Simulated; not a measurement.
Barrier from R1 to the saddle point P1, each structure at its B3LYP-D3(BJ)/def2-TZVP stationary point, reached from a drawn start; harmonic modes at that level show the others as minima.
R1, BiH3 (SMILES [BiH3]) (charge 0, multiplicity 1, Z-matrix in Å and degrees):
```
Bi
H 1 1.7966
H 1 1.7966 2 90.50
H 1 1.7966 2 90.50 3 90.51
```
P1, BiH3, a first-order saddle point (one imaginary mode, 1600i cm⁻¹) (charge 0, multiplicity 1, Z-matrix in Å and degrees):
```
Bi
H 1 1.7087
H 1 1.7087 2 120.00
H 1 1.7087 2 120.00 3 180.00
```

P less R. No zero-point or thermal terms; no spin–orbit coupling. No path was followed down from the saddle.

Frozen-core correlation throughout. In cc and def2 sets filled d and f shells under p-block atoms count as core.

Codes used: the program. No computed number here is a measurement. Elements past Kr take the def2 small-core potentials, without spin–orbit coupling.

Total energies in hartree:

```csv
structure,PBE/def2-TZVPP,PBE0/def2-TZVPP,CCSD(T)/def2-QZVPP
R1,-216.423869,-216.400137,-215.439700
P1,-216.328374,-216.305785,-215.345500
```

Task: Work out the barrier height at each level in eV (1 hartree = 27.21139 eV), and say how far PBE/def2-TZVPP lies from CCSD(T)/def2-QZVPP.

Result: 
- PBE/def2-TZVPP: (-216.328374) − (-216.423869) = 0.095495 hartree = 2.599 eV
- PBE0/def2-TZVPP: (-216.305785) − (-216.400137) = 0.094352 hartree = 2.567 eV
- CCSD(T)/def2-QZVPP: (-215.345500) − (-215.439700) = 0.094200 hartree = 2.563 eV
PBE/def2-TZVPP less CCSD(T)/def2-QZVPP: 0.036 eV. CCSD(T)/def2-QZVPP is the level counted from, the highest shown, and no exact or measured value.
